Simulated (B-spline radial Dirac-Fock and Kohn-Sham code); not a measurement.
**Scattering functions of Cr²⁰⁺**

System: Cr²⁰⁺ in the configuration [He] 2s2.

Method: configuration-average Dirac-Fock orbitals. Computed with a radial finite-basis atomic code. f₀ is the Fourier transform of the spherical electron density, S the Waller-Hartree incoherent function, and s = sin θ/λ.

```tsv
s (Å⁻¹)	f₀	S
0	4.000	0.000
0.05	3.997	0.006
0.06	3.995	0.009
0.07	3.994	0.013
0.09	3.990	0.021
0.11	3.985	0.031
0.14	3.975	0.050
0.17	3.963	0.073
0.21	3.944	0.110
0.26	3.915	0.167
0.32	3.872	0.248
0.39	3.813	0.358
0.49	3.712	0.539
0.6	3.582	0.759
0.75	3.381	1.069
0.93	3.119	1.424
1.15	2.795	1.787
1.42	2.427	2.105
1.76	2.052	2.351
2.17	1.742	2.540
2.69	1.510	2.744
3.33	1.340	2.989
4.12	1.168	3.262
```

f₀ starts at the number of electrons, 4, and has fallen to half at s ≈ 1.83 Å⁻¹. The sum of ⟨r²⟩ over the electrons is 0.1739 bohr².
